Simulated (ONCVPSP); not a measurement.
## Pseudopotential generation for Er (Z = 68): ONCV, PBE, scalar-relativistic.

- Element: Er (Z = 68)
- Generator: ONCVPSP 4.0.1
- Type: optimised norm-conserving Vanderbilt (ONCV)
- Functional: PBE
- Relativity: scalar-relativistic
- Frozen core: [Kr] 4d10
- Valence charge: 22
- Reference configuration: 4f11.5 5s2 5p6 5d0.5 6s2
- Partial waves: 5s+6s: rc 1.90 bohr, ncon 4, nbas 7, qcut 7.2 1/bohr, 2 projectors; 5p: rc 2.15 bohr, ncon 4, nbas 7, qcut 5.7 1/bohr, 2 projectors, debl 2.6 Ha; 5d: rc 3.72 bohr, ncon 5, nbas 9, qcut 4.5 1/bohr, 2 projectors, debl 0.8 Ha; 4f: rc 0.70 bohr, ncon 4, nbas 9, qcut 25 1/bohr, 2 projectors, debl 3.9 Ha
- Local potential: polynomial inside 0.55 bohr (lpopt 5, dvloc0 0 Ha)
- Core correction: none

Question: Estimate the cutoffs (Ha) at which the residual kinetic energy of the hardest occupied pseudo-wave falls to 1 and 0.1 mHa per electron.

Answer: 254 Ha and 282 Ha.

Question: What does a ghost test show?

Answer: Ghosts flagged at negative energy: s at -1165.7 eV, p at -467.1 eV, d at -161.5 eV; GHOST(+) flagged for s at 61.3 eV. A true bound ghost makes a file unfit for plane-wave use.

Question: Which valence shell sets the plane-wave cutoff?

Answer: 4f: 254 Ha for 1 mHa per electron, against 17 Ha for 5s.

Tests left out (the all-electron energies of this program are off by 10 to 40 meV for near-neutral 4f atoms).

The ONCVPSP run behind this needed 6.6 s of wall time on one thread (processor not recorded).
